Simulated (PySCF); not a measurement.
# Correlation energy of Cs (caesium, neutral)

[Xe] 5d1, 2D determinant (an excited configuration). All numbers are calculated (PySCF 2.14, scalar relativity by spin-free X2C-1e, in x2c-TZVPPall with one added diffuse shell each of s, p, d type (12s8p7d2f1g, 94 functions)). Frozen: [Kr] 4d10; 9 electrons correlated.

```tsv
level	correlation energy (mhartree)
CCSD	-168.40
(T)	-4.91
CCSD(T)	-173.31
```

Diagnostics: T1 = 0.043, D1 = 0.1803, largest double amplitude 0.029.

Task: Is a single reference adequate?

Result: Largely. T1 is above 0.03 while the doubles stay small, so the singles mainly relax the orbitals.

This basis was not built for core-valence correlation, so the inner-shell part is incomplete.
